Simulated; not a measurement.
Values are calculated unless marked as measured or tabulated.
All-electron atom: Th2+ in [Rn] 5f1 6d1.

Level of theory: scalar-relativistic Kohn-Sham, r2SCAN, spin-polarised, spherical densities, finite nucleus; open shells are filled with parallel spins first (spin-orbit coupling, left out, can overturn this in heavy ions); meta-GGA in the generalised Kohn-Sham scheme; Fermi nuclear charge, rms radius 5.7848 fm (a radial shooting solver on a logarithmic mesh with Libxc functionals).

Energy parts (hartree):
part                       energy
total                 -26435.9662
kinetic                30782.6066
electron-nucleus      -66609.5669
Hartree                 9844.7121
exchange-correlation    -453.7181

Orbitals (lengths in bohr, moments of r in powers of bohr):
orbital  occ.  eigenvalue (hartree)       <r^4>
1s up       1             -4044.089   2.204e-07
1s down     1             -4044.089   2.204e-07
2s up       1             -751.5033  0.00003049
2s down     1             -751.5025  0.00003049
2p up       3             -629.2363  0.00002718
2p down     3             -629.2358  0.00002718
3s up       1             -189.1067    0.001075
3s down     1             -189.1032    0.001075
3p up       3             -154.8367    0.001264
3p down     3             -154.8329    0.001264
3d up       5             -123.9371   0.0009765
3d down     5             -123.9339   0.0009765
4s up       1             -48.08313     0.02202
4s down     1             -48.08087     0.02202
4p up       3             -36.83501     0.03026
4p down     3             -36.83340     0.03026
4d up       5             -25.08221     0.03857
4d down     5             -25.08026     0.03857
4f up       7             -12.52009     0.04702
4f down     7             -12.51651     0.04698
5s up       1             -10.86770      0.4207
5s down     1             -10.85498      0.4198
5p up       3              -7.45267      0.6913
5p down     3              -7.43507      0.6896
5d up       5              -3.72768       1.499
5d down     5              -3.70425       1.493
5f up       1              -0.50020       26.41
5f down     0              -0.45726       23.00
6s up       1              -2.10101       10.65
6s down     1              -2.07145       10.60
6p up       3              -1.28580       24.18
6p down     3              -1.24882       23.56
6d up       1              -0.51135       133.1
6d down     0              -0.44696       133.5

The highest occupied level is 5f up at -13.611 eV. For comparison, the ionisation energy in NIST's Atomic Spectra Database is 18.32 eV (semi-empirical). In exact Kohn-Sham theory the highest level is minus the ionisation energy, but local and semilocal functionals leave it too shallow, through self-interaction and a potential that decays too fast; potentials with the right tail come closer. Spin moment in Bohr magnetons: 2. The density falls to 0.001 e/bohr^3 at r = 4.12 bohr. Summed over all electrons, <r^2> = 62.81 bohr^2, which gives a Langevin (diamagnetic) susceptibility term of -49.7 x 10^-6 cm^3/mol. The spin density at the nucleus is -14.52 e/bohr^3 (1s 0.08, 2s -0.64, 3s -2.03, 4s 3.25, 5s -10.48, 6s -4.70).

Timing: the calculation behind this took 0.22 s of wall time on one thread (processor not recorded).
